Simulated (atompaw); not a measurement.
**Building the PAW (atompaw) potential for Pd (Z = 46) (LDA (PW92), scalar-relativistic).**

atompaw 4.2.0.5 input, output lines left out:

```
Pd 46
LDA-PW scalarrelativistic loggrid 1500 logderivrange -8 5 326
5 5 4 0 0 0
5 0 0
5 1 0
4 2 8
0 0 0
c
c
c
c
v
c
c
v
v
c
v
2
2.15 2.15 1.75 1.20
y
-1.1
n
n
y
-1.55
n
custom rrkj gramschmidtortho sinc
3 1 ultrasoft
2.05
2.05
1.80
2.15
2.15
2.15
```

All-electron outer shells of the reference configuration (LDA (PW92), scalar-relativistic, ld1.x):

```json
{"shell": "4s", "level (eV)": "-110.55", "outermost node (bohr)": "0.45", "outermost maximum (bohr)": "0.85"}
{"shell": "4p", "level (eV)": "-76.23", "outermost node (bohr)": "0.46", "outermost maximum (bohr)": "0.90"}
{"shell": "4d", "level (eV)": "-27.58", "outermost node (bohr)": "0.45", "outermost maximum (bohr)": "1.07"}
{"shell": "5s", "level (eV)": "-20.58", "outermost node (bohr)": "1.13", "outermost maximum (bohr)": "2.27"}
{"shell": "5p", "level (eV)": "-14.22", "outermost node (bohr)": "1.26", "outermost maximum (bohr)": "2.71"}
```

(1) Estimate the cutoffs (Ry, on a coarse ladder) from which the occupation-weighted sum of valence levels, in a spherical-Bessel basis at the reference potential, stays within 10 and 1 mRy of its value at 400 Ry.

(2) Does the potential have ghost states?

(3) Is the overlap operator S = 1 + Σ q|β⟩⟨β| positive definite (Bessel basis up to 400 Ry)?

## Answers

(1) 30 Ry and 45 Ry.

(2) Ghost state, extra bound levels that the all-electron valence spectrum of the same l lacks: s at -118.3 eV. A true bound ghost makes a file unfit for plane-wave use.

(3) Yes: its lowest eigenvalue is 0.56 (p channel).

The atompaw run behind this needed 1.3 s of wall time on one thread (processor not recorded).
